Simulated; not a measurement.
## Relaxing a trial structure of CH2AuFO

The starting geometry of this gas-phase singlet was optimised with GFN2-xTB.

```yaml
atoms:
  - { symbol: C, position_ang: [1.1744, -0.0529, 0.7990] }
  - { symbol: Au, position_ang: [-1.1907, 0.1205, -1.1373] }
  - { symbol: F, position_ang: [0.8248, 0.9568, 1.5998] }
  - { symbol: O, position_ang: [0.7643, -0.1573, -0.3117] }
  - { symbol: H, position_ang: [1.8690, -0.7239, 1.3137] }
  - { symbol: H, position_ang: [-2.5607, 0.0685, -1.5725] }
```

Task: Where would you expect an optimisation with PBE0-D3(BJ)/def2-SVP to take it?

Result: It keeps its bonds.

The energy falls by 0.31 eV over 9 steps:

```
step  E − E(last) (eV)
   1             0.309
   2             0.095
   3             0.048
   4             0.020
   5             0.003
   6             0.001
   7             0.000
   8             0.000
   9             0.000
```

Final geometry (Å):

```csv
atom,x (Å),y (Å),z (Å)
C,1.2205,-0.0802,0.8438
Au,-1.2795,0.0070,-1.0910
F,0.6593,0.8371,1.5834
O,0.7172,-0.5182,-0.1424
H,2.2022,-0.3898,1.2445
H,-2.6388,0.3558,-1.7471
```

Frequencies at the end are all real (lowest 77 cm⁻¹). Atoms past krypton carry core potentials, without spin–orbit terms. Run with an electronic-structure code, 88 s on 1 thread of Intel(R) Xeon(R) Processor @ 2.50GHz (Skylake/Cascade Lake), on a shared host.
